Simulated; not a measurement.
The numbers below are computed, except where a source is named.
Species: the nobelium ion No7+. Configuration: [Rn] 5f9. Code: a radial shooting solver on a logarithmic mesh with Libxc functionals. Model: non-relativistic Kohn-Sham, LDA (Slater exchange, Perdew-Wang correlation), spin-unpolarised, spherical densities, point nucleus; relativity is left out, which matters for an element this heavy.

Radial electron density D(r) = 4 pi r^2 rho(r):

```
   r/bohr * D(r) (the largest magnitude, 193, reaches the edge; | marks zero)
 0.001238 |  *
 0.001441 |   *
 0.001678 |     *
 0.001953 |      *
 0.002274 |        *
 0.002668 |          *
 0.003106 |             *
 0.003616 |                *
 0.004209 |                    *
 0.004901 |                       *
 0.005705 |                           *
 0.006641 |                               *
 0.007794 |                                  *
 0.009073 |                                    *
  0.01056 |                                     *
   0.0123 |                                     *
  0.01432 |                                    *
  0.01667 |                                   *
   0.0194 |                                   *
  0.02277 |                                    *
  0.02651 |                                        *
  0.03086 |                                             *
  0.03592 |                                                  *
  0.04182 |                                                      *
  0.04868 |                                                      *
  0.05668 |                                                   *
  0.06651 |                                                *
  0.07743 |                                               *
  0.09014 |                                                  *
   0.1049 |                                                     *
   0.1222 |                                                     *
   0.1422 |                                                *
   0.1656 |                                         *
   0.1943 |                                     *
   0.2262 |                                        *
   0.2633 |                                          *
   0.3065 |                                     *
   0.3569 |                          *
   0.4154 |                 *
   0.4836 |              *
   0.5676 |               *
   0.6607 |              *
   0.7692 |           *
   0.8955 |        *
    1.042 |     *
    1.214 |   *
    1.413 |  *
    1.658 | *
     1.93 |*
    2.247 *
    2.616 *
    3.045 *
    3.545 *
    4.127 *
```

D(r) has 5 maxima, at r = 0.0112, 0.0457, 0.113, 0.257, 0.595 bohr, and minima at 0.0186, 0.0744, 0.193, 0.491 bohr, inside which lie 1.89, 11.44, 31.27, 62.08 electrons.

Timing: the run behind this took 0.13 s of wall time on one thread (processor not recorded).
